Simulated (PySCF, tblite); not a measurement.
Isomers of C6H4ClNO2, one GFN2-xTB conformer each. Single-point energies are computed at PBE0/pcSseg-1 (PySCF, gas phase, no added dispersion term), electronic only.

Question: Rank them by PBE0/pcSseg-1 energy, lowest first (kJ/mol).
A. `[O-][N+](=O)c1ccc(cc1)Cl`
B. `O=[N+]([O-])c1ccccc1Cl`

Answer: A (0.0), B (33.1).

GFN2-xTB itself gives, in the same order: 0.0, 17.4. Both levels put the same isomer lowest.

Which frontier levels, dipoles and rotational constants go with these structures?

```
                  SMILES  HOMO (eV, PBE0/pcSseg-1)  LUMO (eV)  dipole (D)       A, B, C (MHz)
O=[N+]([O-])c1ccc(Cl)cc1                     -8.05      -2.76        3.19  4020, 577.9, 505.2
  O=[N+]([O-])c1ccccc1Cl                     -7.92      -2.59        5.00   1537, 1258, 704.9
```

What happens when harmonic zero-point energies from GFN2-xTB frequencies are added?

```
                  SMILES  ZPE (kJ/mol)  electronic (kJ/mol)  with ZPE (kJ/mol)
O=[N+]([O-])c1ccc(Cl)cc1         237.2                  0.0                0.0
  O=[N+]([O-])c1ccccc1Cl         237.3                 33.1               33.3
```

The zero-point energies span 0.1 kJ/mol. The order is unchanged.

Wall times with 14 atoms in the input, where recorded: PBE0/pcSseg-1 NMR shielding in PySCF (2 runs), 26 to 52 s each. They ran on one thread of Intel Xeon Platinum 8375C (where recorded). Each time covers all that its run computed. Some hosts were shared with other jobs.
